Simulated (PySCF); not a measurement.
C3H3FO3.
Structure used (GFN2-xTB), in Å, numbered top down from 1:
```xyz
10
C3H3FO3 angstrom
O      2.6536   -0.4348    0.1467
C      1.4976   -0.2244    0.0561
O      0.9196    0.9839    0.0892
C     -0.4772    0.8751   -0.0771
C     -0.7156   -0.6476   -0.0699
F     -1.3151   -1.0204    1.1031
O      0.5510   -1.1920   -0.1349
H     -0.7710    1.3430   -1.0203
H     -0.9860    1.3572    0.7610
H     -1.3479   -1.0351   -0.8764
```

The closed-shell ground state was solved at several levels (PySCF, density fitting, gas phase, non-relativistic).

| level | basis functions | HOMO (eV) | LUMO (eV) | gap (eV) | dipole (D) |
| --- | --- | --- | --- | --- | --- |
| PBE0/pcSseg-1 | 134 | -9.14 | 0.61 | 9.75 | 4.80 |
| PBE0/def2-SVPD | 176 | -9.27 | 0.20 | 9.47 | 4.72 |

Estimate the row for B3LYP/pcJ-1, a basis of 219 functions; the other rows only guide the guess.

HOMO -8.82 eV, LUMO 0.31 eV, gap 9.13 eV, dipole 4.79 D.

Over all these levels, which gives the widest orbital gap and which the narrowest?

PBE0/pcSseg-1 (global hybrid, 25 % exact exchange) has the widest, 9.75 eV, and B3LYP/pcJ-1 (global hybrid, 20 % exact exchange) the narrowest, 9.13 eV. Functional and basis both differ between the two, so the spread mixes both effects.

How far do the dipole and the HOMO energy spread over the levels?

The dipole runs from 4.72 to 4.80 D (mean 4.77 D) and the HOMO from -9.27 to -8.82 eV.

Wall time of the runs with 10 atoms in the input: PBE0/pcSseg-1 NMR shielding, 16 s; B3LYP/pcJ-1 indirect spin-spin coupling, 28 s; TDDFT PBE0/def2-SVPD, 38 s. They ran on one thread (processor not recorded). The times give a sense of scale, and aren't a controlled comparison.
